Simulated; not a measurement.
All-electron atom: Pr3+ in [Xe] 4f2 (the NIST ground configuration).

All-electron calculation, Dirac Kohn-Sham, PBEsol, spin-unpolarised, spherical densities, point nucleus; open shells fill j = l - 1/2 first. Program: a radial shooting solver on a logarithmic mesh with Libxc functionals.

Energy parts (hartree):
| part | energy |
|---|---|
| total | -9237.7968 |
| kinetic | 9936.6763 |
| electron-nucleus | -22485.1082 |
| Hartree | 3522.8970 |
| exchange-correlation | -212.2619 |

Orbitals (lengths in bohr, moments of r in powers of bohr; <r^-3> diverges for s and p1/2):
\begin{tabular}{lrrrr}
orbital & occ. & eigenvalue (hartree) & <r> & <r^-3> \\ \hline
1s1/2 & 2 & -1535.781 & 0.02410 & - \\
2s1/2 & 2 & -247.9086 & 0.1026 & - \\
2p1/2 & 2 & -234.3741 & 0.08607 & - \\
2p3/2 & 4 & -216.6655 & 0.09238 & 7506 \\
3s1/2 & 2 & -54.37710 & 0.2721 & - \\
3p1/2 & 2 & -48.62132 & 0.2618 & - \\
3p3/2 & 4 & -45.11416 & 0.2741 & 1528 \\
3d3/2 & 4 & -35.06507 & 0.2453 & 251.7 \\
3d5/2 & 6 & -34.30912 & 0.2492 & 228.1 \\
4s1/2 & 2 & -11.69587 & 0.6215 & - \\
4p1/2 & 2 & -9.54005 & 0.6389 & - \\
4p3/2 & 4 & -8.77890 & 0.6666 & 332.5 \\
4d3/2 & 4 & -5.23555 & 0.7176 & 45.68 \\
4d5/2 & 6 & -5.10121 & 0.7274 & 40.97 \\
4f5/2 & 2 & -1.10203 & 1.009 & 5.021 \\
4f7/2 & 0 & -1.08731 & 1.018 & 4.883 \\
5s1/2 & 2 & -2.40844 & 1.468 & - \\
5p1/2 & 2 & -1.80786 & 1.627 & - \\
5p3/2 & 4 & -1.69205 & 1.701 & 50.40 \\
\end{tabular}

The highest occupied level is 4f5/2 at -29.988 eV. Summed over all electrons, <r^2> = 37.82 bohr^2, which gives a Langevin (diamagnetic) susceptibility term of -30 x 10^-6 cm^3/mol.

Timing: the calculation behind this took 0.14 s of wall time on one thread (processor not recorded).
